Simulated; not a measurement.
Saddle point of C2H13NOSi2, closed shell (C₂H₉NSi (CN(C)[SiH3]) + SiH₄O ([OH][SiH3]) → Si₂H₆O ([SiH3][O][SiH3]) + C₂H₇N (CNC); bonds formed: Si1–O9, N2–H8; bonds broken: Si1–N2, H8–O9), PBE0-D4/def2-TZVP structure:

Si1  (-0.528, 1.436, -0.112)
N2  (0.843, 0.203, -0.100)
C3  (1.354, -0.120, -1.429)
C4  (1.900, 0.507, 0.861)
H5  (-1.534, 1.161, -1.155)
H6  (-0.952, 1.853, 1.237)
H7  (0.248, 2.614, -0.646)
H8  (0.052, -0.558, 0.304)
O9  (-1.195, -0.635, 0.695)
Si10  (-2.457, -1.636, 0.605)
H11  (2.075, -0.938, -1.361)
H12  (0.529, -0.434, -2.070)
H13  (1.844, 0.746, -1.881)
H14  (2.429, 1.424, 0.583)
H15  (1.463, 0.634, 1.852)
H16  (2.616, -0.317, 0.897)
H17  (-2.636, -2.215, -0.766)
H18  (-3.730, -0.933, 0.945)
H19  (-2.320, -2.792, 1.542)
(Å)

Energies are electronic, without zero-point energy. Barriers and step energies count from the start structure reached by relaxing down the imaginary mode; all methods use the PBE0-D4 structures, on which another method's saddle can fall below an end. Computed with an electronic-structure code (basis: def2-TZVPP, with def2-QZVPP for the basis limit); correlated methods freeze the cores. B3LYP uses VWN-RPA correlation. Extrapolation: Hartree–Fock as exp(−7.88 √X), correlation as X^−2.97.

```csv
method,barrier (kcal/mol),step energy (kcal/mol)
SPW92,8.84,-12.31
PBE-D4,13.77,-9.89
BLYP-D4,15.66,-9.33
r2SCAN-D4,14.99,-12.00
B97M-V,17.70,-13.62
PBE0-D4,15.72,-11.09
B3LYP-D4,17.08,-10.38
r2SCAN0-D4,16.38,-12.59
BHLYP-D4,19.20,-12.12
CAM-B3LYP-D4,17.11,-11.04
wB97X-V,?,-11.81
wB97M-V,?,-12.50
B2PLYP,17.30,-10.75
PBE-QIDH,16.33,-12.19
RPA on PBE,17.43,-11.43
HF,26.25,-11.27
MP2,?,-11.59
CCSD,18.76,-11.98
CCSD(T),17.25,-11.86
```

(1) Fill in the withheld barriers. (An estimate is asked for; the value comes from the calculation.)

T1 diagnostic: at most 0.012.

Results:

(1) The calculation gives: MP2 15.84; wB97X-V 17.10; wB97M-V 16.52 kcal/mol. Each is the energy of the saddle less that of the start structure, by the same method.

For comparison, the barrier by CCSD(T) at an estimated basis limit (MP2 extrapolated from triple and quadruple zeta, plus CCSD(T) − MP2 in triple zeta) is 16.89 kcal/mol.

The step is the kind of ligand exchange by which a precursor binds to a hydroxyl group, or is hydrolysed, in atomic layer deposition of oxides.

Labels in which every atom is bracketed show which atoms are joined, not bond orders.

For scale, one of the runs: CCSD(T)/def2-TZVPP, 390 basis functions, launched by `dft run in.yaml --threads 4 --pin off --events-out ev --progress --plain --max-ram 41984MiB --backend cuda --devices 0, --max-vram 37GiB`. Time: 2 min of wall clock on 4 CPU threads of an AMD EPYC 7R13 and a share of one NVIDIA H100; the host was shared. Peak host memory: 1.7 GiB.
